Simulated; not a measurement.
Species: Sn+. Configuration: [Kr] 4d10 5s1 5p1 6p1 (not the ground configuration).

All-electron calculation, Dirac Kohn-Sham, PBE, spin-unpolarised, spherical densities, finite nucleus; open shells fill j = l - 1/2 first; Fermi nuclear charge, rms radius 4.6519 fm. Program: a radial shooting solver on a logarithmic mesh with Libxc functionals.

Energy parts (hartree):
| part | energy |
|---|---|
| total | -6178.00724 |
| kinetic | 6504.95270 |
| electron-nucleus | -14972.02088 |
| Hartree | 2453.87237 |
| exchange-correlation | -164.81143 |

Orbitals (lengths in bohr, moments of r in powers of bohr; r(90%) holds 90 % of the orbital's charge):
| orbital | occ. | eigenvalue (hartree) | <r> | <r^2> | r(90%) |
|---|---|---|---|---|---|
| 1s1/2 | 2 | -1066.008 | 0.02905 | 0.001143 | 0.0522 |
| 2s1/2 | 2 | -161.3225 | 0.1251 | 0.01851 | 0.194 |
| 2p1/2 | 2 | -150.7257 | 0.1058 | 0.01376 | 0.173 |
| 2p3/2 | 4 | -142.2500 | 0.1112 | 0.01507 | 0.181 |
| 3s1/2 | 2 | -31.55112 | 0.3391 | 0.1316 | 0.499 |
| 3p1/2 | 2 | -27.24590 | 0.3299 | 0.1265 | 0.497 |
| 3p3/2 | 4 | -25.69817 | 0.3411 | 0.1350 | 0.512 |
| 3d3/2 | 4 | -18.08924 | 0.3125 | 0.1160 | 0.493 |
| 3d5/2 | 6 | -17.76978 | 0.3161 | 0.1186 | 0.498 |
| 4s1/2 | 2 | -5.43481 | 0.8185 | 0.7583 | 1.18 |
| 4p1/2 | 2 | -4.00351 | 0.8653 | 0.8556 | 1.27 |
| 4p3/2 | 4 | -3.72526 | 0.8949 | 0.9151 | 1.32 |
| 4d3/2 | 4 | -1.48406 | 1.081 | 1.383 | 1.68 |
| 4d5/2 | 6 | -1.44539 | 1.095 | 1.419 | 1.70 |
| 5s1/2 | 1 | -0.82005 | 2.213 | 5.522 | 3.22 |
| 5p1/2 | 1 | -0.53240 | 2.633 | 7.886 | 3.89 |
| 5p3/2 | 0 | -0.50656 | 2.725 | 8.445 | 4.02 |
| 6p1/2 | 1 | -0.17182 | 6.590 | 48.23 | 9.28 |
| 6p3/2 | 0 | -0.16736 | 6.714 | 50.08 | 9.45 |

The highest occupied level is 6p1/2 at -4.675 eV. The configuration is held as typed, so some empty levels lie below it. The density falls to 0.001 e/bohr^3 at r = 4.06 bohr.

Cost: the run behind this took 0.19 s (wall time) on one thread of Arm Neoverse N1. The host was shared, so the time is rough.
